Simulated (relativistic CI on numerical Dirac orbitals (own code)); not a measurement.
## Energy levels of Fm²⁷⁺

Computed by Dirac-Coulomb-Breit CI, separate exchange-only KLI orbitals for each configuration, QED by a radiative potential, unscaled Slater integrals (own radial code, finite nucleus).

CI space (outside the closed core [Kr] 4d10 4f14): 5s2 5p6 5d5, 5s2 5p6 5d4 5f, 5s2 5p5 5d6, 5s2 5p6 5d4 6s, 5s2 5p6 5d4 5g, 5s 5p6 5d6, 5s2 5p5 5d5 5f, 5s2 5p6 5d4 6p, 5s2 5p6 5d3 5f 6s, 5s2 5p5 5d5 5g, 5s 5p6 5d5 5f, 5s2 5p6 5d3 6s 6p, 5s2 5p6 5d4 6d, 5s2 5p6 5d4 7s, 5s2 5p6 5d3 6s2, 5s2 5p6 5d2 5f 6s2, 5s2 5p6 5d2 5g 6s2, 5s2 5p5 5d3 5f 6s2, 5p6 5d7, 5p5 5d8, 5p5 5d7 5f. Double excitations out of closed p, d and f shells are left out; levels of such configurations are missing from the list, as are those of other unlisted configurations, and high levels can miss mixing partners. These lack a partner that the ground configuration has and come out too high: 5s2 5p5 5d5 5g.

The lowest level is 5s2 5p6 5d5 4P_5/2, with 25 % of that term; Hund's rules for 5s2 5p6 5d5 give 6S with J = 5/2, of which the calculation keeps J, while another term leads.

| No. | Configuration | Term | J | E (cm⁻¹) | % | Next component (%) | Landé g |
| --- | --- | --- | --- | --- | --- | --- | --- |
| 1 | 5s2 5p6 5d5 | 4P | 5/2 | 0 | 25 | 24 2D | 1.298 |
| 2 | 5s2 5p6 5d5 | 6S | 5/2 | 116414 | 36 | 22 2F | 1.342 |
| 3 | 5s2 5p6 5d5 | 4G | 7/2 | 142959 | 33 | 23 2F | 1.169 |
| 4 | 5s2 5p6 5d5 | 4D | 3/2 | 147412 | 40 | 27 4P | 1.166 |
| 5 | 5s2 5p6 5d5 | 2H | 11/2 | 147442 | 43 | 32 4G | 1.107 |
| 6 | 5s2 5p6 5d5 | 2G | 9/2 | 157846 | 31 | 28 4G | 1.139 |
| 7 | 5s2 5p6 5d5 | 2D | 5/2 | 166267 | 32 | 27 4D | 1.134 |
| 8 | 5s2 5p6 5d5 | 4P | 1/2 | 173770 | 40 | 31 2S | 1.768 |
| 9 | 5s2 5p6 5d5 | 2F | 7/2 | 175630 | 40 | 34 2G | 1.074 |
| 10 | 5s2 5p6 5d5 | 2D | 3/2 | 216337 | 60 | 22 4F | 0.790 |
| 11 | 5s2 5p6 5d5 | 6S | 5/2 | 259205 | 33 | 27 2D | 1.312 |
| 12 | 5s2 5p6 5d5 | 4D | 7/2 | 277262 | 52 | 41 4G | 1.217 |
| 13 | 5s2 5p6 5d5 | 2I | 11/2 | 279511 | 49 | 49 4G | 1.095 |
| 14 | 5s2 5p6 5d5 | 4G | 9/2 | 283851 | 61 | 35 2G | 1.148 |
| 15 | 5s2 5p6 5d5 | 2I | 13/2 | 292434 | 99 | 1 5s2 5p5 5d5 5f 2I | 1.074 |
| 16 | 5s2 5p6 5d5 | 4D | 1/2 | 292539 | 77 | 18 2S | 0.480 |
| 17 | 5s2 5p6 5d5 | 2F | 5/2 | 299747 | 42 | 31 4D | 1.018 |
| 18 | 5s2 5p6 5d5 | 4P | 3/2 | 300612 | 53 | 34 4F | 1.177 |
| 19 | 5s2 5p6 5d5 | 2H | 9/2 | 315095 | 51 | 48 4F | 1.111 |
| 20 | 5s2 5p6 5d5 | 2G | 7/2 | 317355 | 60 | 35 2F | 0.991 |
| 21 | 5s2 5p6 5d5 | 2D | 3/2 | 323110 | 84 | 13 4D | 0.863 |
| 22 | 5s2 5p6 5d5 | 4F | 5/2 | 323304 | 64 | 25 2D | 1.054 |
| 23 | 5s2 5p6 5d5 | 4P | 1/2 | 338121 | 45 | 39 2P | 1.781 |
| 24 | 5s2 5p6 5d5 | 2G | 7/2 | 339466 | 47 | 33 2F | 1.039 |
| 25 | 5s2 5p6 5d5 | 2G | 9/2 | 356403 | 78 | 12 2H | 1.105 |
| 26 | 5s2 5p6 5d5 | 2P | 3/2 | 388189 | 74 | 23 2D | 1.190 |
| 27 | 5s2 5p6 5d5 | 2D | 5/2 | 398185 | 77 | 11 4D | 1.202 |
| 28 | 5s2 5p6 5d5 | 4P | 5/2 | 427001 | 33 | 29 2F | 1.229 |
| 29 | 5s2 5p6 5d5 | 2F | 7/2 | 446393 | 29 | 28 4F | 1.192 |
| 30 | 5s2 5p6 5d5 | 2H | 11/2 | 451280 | 56 | 26 2I | 1.077 |
| 31 | 5s2 5p6 5d5 | 2D | 3/2 | 453871 | 30 | 30 4D | 1.000 |
| 32 | 5s2 5p6 5d5 | 2G | 9/2 | 465454 | 53 | 19 4F | 1.120 |
| 33 | 5s2 5p6 5d5 | 2D | 5/2 | 476509 | 60 | 23 2F | 1.114 |
| 34 | 5s2 5p6 5d5 | 2G | 7/2 | 482372 | 52 | 35 2F | 1.016 |
| 35 | 5s2 5p6 5d5 | 2P | 1/2 | 498696 | 49 | 35 2S | 1.296 |
| 36 | 5s2 5p6 5d5 | 2D | 3/2 | 538780 | 75 | 16 2P | 0.861 |
| 37 | 5s2 5p6 5d5 | 2D | 5/2 | 614849 | 40 | 23 2F | 1.161 |
| 38 | 5s2 5p5 5d6 | 4G° | 11/2 | 1141667 | 40 | 39 6F° | 1.303 |
| 39 | 5s2 5p5 5d6 | 2D° | 5/2 | 1159811 | 29 | 27 4P° | 1.285 |
| 40 | 5s2 5p5 5d6 | 4D° | 7/2 | 1161303 | 37 | 19 2F° | 1.296 |
| 41 | 5s2 5p5 5d6 | 4F° | 9/2 | 1169625 | 40 | 22 6D° | 1.283 |
| 42 | 5s2 5p5 5d6 | 2P° | 1/2 | 1191535 | 39 | 21 2S° | 1.182 |
| 43 | 5s2 5p6 5d4 5f | 2F° | 5/2 | 1208003 | 11 | 11 5s2 5p5 5d6 2D° | 1.118 |
| 44 | 5s2 5p5 5d6 | 4D° | 7/2 | 1219165 | 32 | 22 2F° | 1.232 |
| 45 | 5s2 5p5 5d6 | 2P° | 3/2 | 1229967 | 25 | 18 4P° | 1.521 |
| 46 | 5s2 5p5 5d6 | 2P° | 3/2 | 1238265 | 27 | 18 4P° | 1.415 |
| 47 | 5s2 5p6 5d4 5f | 4G° | 5/2 | 1254531 | 23 | 13 2F° | 0.959 |
| 48 | 5s2 5p5 5d6 | 6F° | 9/2 | 1273593 | 48 | 18 4F° | 1.370 |
| 49 | 5s2 5p5 5d6 | 6F° | 11/2 | 1278093 | 41 | 20 2H° | 1.242 |
| 50 | 5s2 5p5 5d6 | 6D° | 7/2 | 1287308 | 19 | 19 4F° | 1.362 |
| 51 | 5s2 5p5 5d6 | 4H° | 13/2 | 1289123 | 68 | 20 4I° | 1.185 |
| 52 | 5s2 5p5 5d6 | 4P° | 5/2 | 1291978 | 21 | 17 4F° | 1.274 |
| 53 | 5s2 5p5 5d6 | 2D° | 3/2 | 1294494 | 25 | 22 4F° | 1.116 |
| 54 | 5s2 5p6 5d4 5f | 4G° | 7/2 | 1298999 | 19 | 16 4F° | 1.128 |
| 55 | 5s2 5p5 5d6 | 4H° | 9/2 | 1300079 | 19 | 18 6D° | 1.187 |
| 56 | 5s2 5p5 5d6 | 2F° | 7/2 | 1304423 | 33 | 17 4G° | 1.129 |
| 57 | 5s2 5p5 5d6 | 2F° | 5/2 | 1314594 | 17 | 17 4G° | 1.131 |
| 58 | 5s2 5p5 5d6 | 4P° | 1/2 | 1315151 | 33 | 22 4D° | 1.750 |
| 59 | 5s2 5p5 5d6 | 4I° | 15/2 | 1315460 | 71 | 27 2K° | 1.160 |
| 60 | 5s2 5p5 5d6 | 4D° | 3/2 | 1317173 | 22 | 22 2D° | 1.114 |
| 61 | 5s2 5p5 5d6 | 4G° | 11/2 | 1320676 | 30 | 27 4H° | 1.138 |
| 62 | 5s2 5p5 5d6 | 2G° | 9/2 | 1321440 | 27 | 22 4F° | 1.121 |
| 63 | 5s2 5p5 5d6 | 4H° | 13/2 | 1325416 | 43 | 39 2I° | 1.137 |
| 64 | 5s2 5p5 5d6 | 4D° | 7/2 | 1333484 | 34 | 18 4F° | 1.232 |
| 65 | 5s2 5p5 5d6 | 4F° | 5/2 | 1333892 | 22 | 12 4D° | 1.174 |
| 66 | 5s2 5p5 5d6 | 2P° | 3/2 | 1335199 | 19 | 19 4D° | 1.165 |
| 67 | 5s2 5p5 5d6 | 2F° | 7/2 | 1341285 | 16 | 12 4G° | 1.087 |
| 68 | 5s2 5p5 5d6 | 2G° | 9/2 | 1342343 | 31 | 26 4G° | 1.155 |
| 69 | 5s2 5p5 5d6 | 4D° | 5/2 | 1344844 | 28 | 15 4P° | 1.257 |
| 70 | 5s2 5p5 5d6 | 2F° | 7/2 | 1348138 | 24 | 19 2G° | 1.060 |

Energies count from the lowest computed level; ° marks odd parity.

The mean weight of the leading LS term, summed over parents, in these 70 levels is 42 %, and that of the leading jj configuration (from the same eigenvectors) 89 %, so jj coupling describes them better and the LS labels are nominal.

At this charge energies of transitions that change n are usually good to better than 1 %, and those within a shell (Δn = 0) to a few per cent. Terms inside the open d or f shell come out 10 to 20 % too wide with unscaled integrals.

LS names give the leading component of a level, which can be under half, so a name can repeat, a term be missing and a line seem to break the LS rules.

Cost: the run behind this took 18 s (wall time) on one thread of Arm Neoverse V1. The host was shared with other jobs, which can slow a run.
